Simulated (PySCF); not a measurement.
Isomers of C7H8N2, from PBE0-D3(BJ)/def2-SVP geometry optimisation, gas phase (PySCF). One conformer each, no zero-point energy, no frequencies.

Question: Which isomer lies lowest at this level?
A. `[CH3:1]/[N:2]=[CH:3]/[c:4]1[cH:5][cH:6][cH:7][cH:8][n:9]1` with N2–C3–C4–C5 0°: A = 5200, B = 933.4, C = 795.2 MHz, dipole 0.92 D
B. `[CH3:1]/[N:2]=[CH:3]/[c:4]1[cH:5][cH:6][cH:7][n:8][cH:9]1` with N2–C3–C4–C5 0°: A = 5256, B = 913.7, C = 782.2 MHz, dipole 1.60 D
C. `[CH3:1]/[N:2]=[CH:3]\[c:4]1[cH:5][cH:6][n:7][cH:8][cH:9]1` with N2–C3–C4–C5 -42°: A = 4006, B = 1105, C = 919.9 MHz, dipole 0.57 D
D. `[H]/[N:1]=[CH:2]/[c:3]1[cH:4][cH:5][c:6]([NH2:7])[cH:8][cH:9]1` with N1–C2–C3–C4 0°: A = 5047, B = 1000, C = 835.2 MHz, dipole 3.23 D

Answer: D. That is `[H]/N=C/c1ccc(N)cc1`, 11.1 kcal/mol below the next.

```csv
SMILES,mapped SMILES,E (Eh),relative (kcal/mol),relative (kJ/mol),dipole (D)
[H]/N=C/c1ccc(N)cc1,[H]/[N:1]=[CH:2]/[c:3]1[cH:4][cH:5][c:6]([NH2:7])[cH:8][cH:9]1,-380.35160,0.0,0.0,3.23
C/N=C/c1ccccn1,[CH3:1]/[N:2]=[CH:3]/[c:4]1[cH:5][cH:6][cH:7][cH:8][n:9]1,-380.33394,11.1,46.4,0.92
C/N=C/c1cccnc1,[CH3:1]/[N:2]=[CH:3]/[c:4]1[cH:5][cH:6][cH:7][n:8][cH:9]1,-380.33175,12.5,52.1,1.60
C/N=C\c1ccncc1,[CH3:1]/[N:2]=[CH:3]\[c:4]1[cH:5][cH:6][n:7][cH:8][cH:9]1,-380.31998,19.8,83.0,0.57
```

As drawn, the lowest has an N–H bond, which the highest lacks.

Run times: 4 timed runs behind this (PBE0-D3(BJ)/def2-SVP geometry optimisation; inputs of 17 atoms) took 70 s to 2.2 min of wall time each, on one thread of Arm Neoverse V1 or Intel Xeon Platinum 8259CL (where recorded). Some hosts were shared with other jobs.
